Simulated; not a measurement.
Correlation energies from several functionals, in hartree. Species: Lr2+ [Rn] 5f14 7s1; Ag+ [Kr] 4d10; Ne3+ [He] 2s2 2p3; B4+ 1s1. All-electron calculation, non-relativistic Kohn-Sham, PBE, spin-polarised, spherical densities, point nucleus. Program: a radial shooting solver on a logarithmic mesh with Libxc functionals. Every spin shell is full or empty, so the densities are truly spherical. Functionals are evaluated on that one density, not self-consistently.

[
 {"functional": "PW92", "Lr2+": "-11.006", "Ag+": "-4.4112", "Ne3+": "-0.51019", "B4+": "-0.040547"},
 {"functional": "Wigner", "Lr2+": "-5.4796", "Ag+": "-2.4688", "Ne3+": "-0.28115", "B4+": "0"},
 {"functional": "Chachiyo", "Lr2+": "-10.897", "Ag+": "-4.3520", "Ne3+": "-0.49350", "B4+": "-0.040122"},
 {"functional": "PBE", "Lr2+": "-6.6309", "Ag+": "-2.4568", "Ne3+": "-0.19919", "B4+": "-0.0061881"},
 {"functional": "P86", "Lr2+": "-7.4165", "Ag+": "-2.7783", "Ne3+": "-0.22237", "B4+": "0.0041538"},
 {"functional": "PW91", "Lr2+": "-7.0922", "Ag+": "-2.6538", "Ne3+": "-0.22531", "B4+": "-0.0083052"},
 {"functional": "AM05", "Lr2+": "-10.431", "Ag+": "-4.1064", "Ne3+": "-0.45631", "B4+": "-0.035391"},
 {"functional": "OP (B88)", "Lr2+": "-5.5729", "Ag+": "-2.2817", "Ne3+": "-0.22966", "B4+": "0"},
 {"functional": "revTPSS", "Lr2+": "-6.6707", "Ag+": "-2.4879", "Ne3+": "-0.21162", "B4+": "0"},
 {"functional": "SCAN", "Lr2+": "-6.6987", "Ag+": "-2.4497", "Ne3+": "-0.20124", "B4+": "0"},
 {"functional": "r2SCAN", "Lr2+": "-6.7019", "Ag+": "-2.4629", "Ne3+": "-0.20269", "B4+": "0"},
 {"functional": "B95", "Lr2+": "-8.3099", "Ag+": "-2.9810", "Ne3+": "-0.23409", "B4+": "0"},
 {"functional": "Tao-Mo", "Lr2+": "-6.5138", "Ag+": "-2.3718", "Ne3+": "-0.17266", "B4+": "0"}
]

Cost: 4 timed runs behind this took 0.07 to 0.39 s of wall time each, on one thread (processor not recorded).
